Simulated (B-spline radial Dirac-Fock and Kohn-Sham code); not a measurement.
## Auger decay of the N7 hole in Mc

System: neutral moscovium, [Rn] 5f14 6d10 7s2 7p3 (predicted ground configuration).

Model: independent-particle rates on relativistic LDA orbitals of the hole state (multipoles up to L = 3, Coulomb Auger matrix elements, transition energies from Dirac-Fock). Program: an atomic code on a B-spline grid. Kinetic energies are configuration averages from the vacuum level; the two-hole energies are estimated from single-hole states.

```csv
transition,kinetic energy (eV),width (meV),share (%)
N7-O3O3,7.97,12.1,0.7
N7-O1P2,–,7.22,0.4
N7-O1O6,62.53,60.9,3.6
N7-O1O7,70.66,153,9.0
N7-O3O4,186.1,37.8,2.2
N7-O2O7,191.2,106,6.3
N7-O3O5,224.3,64.2,3.8
N7-O4O5,399.7,15.0,0.9
N7-O5O5,436.4,11.4,0.7
N7-O3O6,438.5,23.3,1.4
N7-O3O7,447.1,177,10.4
N7-O4O7,624.1,161,9.5
N7-O5O6,652.3,11.0,0.6
N7-O5O7,662.0,205,12.1
N7-O7P1,812.2,24.4,1.4
N7-O7P2,–,23.6,1.4
N7-O6O7,876.4,226,13.3
N7-O7O7,884.8,235,13.8
N7-O7P3,919.6,32.4,1.9
N7-O7P4,979.1,23.3,1.4
N7-O7P5,984.5,28.4,1.7
```

A dash stands for an energy that rests on an unreliable hole state.

The listed channels hold 96 % of the non-radiative rate. Summed by principal shells, of 1.70 eV in all: NOO 88.6 %, NOP 10.7 %, NOQ 0.5 %.

Values without a named source are computed, but for edge energies of neutral atoms, which are taken from tables.
